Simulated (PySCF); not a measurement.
GeH3(NEt2), C4H13GeN.
Z-matrix (Å and degrees, PBE0-D3(BJ)/def2-SVP geometry), rows numbered from 1:
```
Ge
H   1  1.5400
H   1  1.5397  2  111.62
H   1  1.5520  2  108.73  3  -119.39
N   1  1.8322  2  106.83  3   116.86
C   5  1.4470  1  119.53  2    39.42
C   6  1.5262  5  115.13  1    80.01
C   5  1.4495  1  120.21  2  -162.67
C   8  1.5230  5  113.30  1   121.28
H   6  1.1042  5  108.76  1   -42.84
H   6  1.1056  5  108.83  1  -156.90
H   7  1.1018  6  110.98  5   -60.75
H   7  1.1012  6  111.45  5    59.06
H   7  1.1014  6  111.09  5   179.16
H   8  1.1091  5  110.98  1  -115.05
H   8  1.1034  5  109.17  1     0.03
H   9  1.1005  8  110.38  5   -59.09
H   9  1.1011  8  111.52  5    60.36
H   9  1.1017  8  111.14  5  -179.61
```

Method used: PySCF, delta-SCF UKS SCAN, pcX-2 on the ionised atom, pcseg-1 elsewhere, spin-free X2C. The ground state was rerun for each ionised atom, in the same mixed basis as its hole state.

```
ionised atom  basis functions  E(ionised) (Eh)  binding energy (eV)
          C6              193      -2298.33409              291.227
          C7              193      -2298.36523              290.358
          N5              193      -2294.21023              403.766
```

Question: Fill in the total energy of each ground state.

Answer: With binding energy = E(ionised) − E(ground) and 27.2114 eV a hartree:

```csv
atom,binding energy (Eh),E(ground) (Eh)
C6,10.7024,-2309.0365
C7,10.6705,-2309.0357
N5,14.8381,-2309.0483
```

Question: How much do the ground-state energies differ, and what would follow from using one of them for all holes?

Answer: They run from -2309.0483 Eh (core basis on N5) to -2309.0357 Eh (on C7), 0.0126 Eh or 0.34 eV apart, though the state is the same; only basis and grid differ. Pairing the ion of C7 with the ground state of N5 would put its binding energy 0.34 eV too high.

Lowest listed C 1s: C7/C9, bonded to C and 3 H. Highest, 0.87 eV above it: C6/C8, bonded to N, C and 2 H.

Only 1s holes are shown. One atom of each set of topologically equivalent atoms was ionised and stands for the set; in this conformer not all members are related by symmetry, and their own values weren't computed. Isolated species at its PBE0-D3(BJ)/def2-SVP geometry (one conformer only).

Time: 37 s; peak memory 0.76 GiB. Hardware: one thread of an Arm Neoverse V1, shared host.
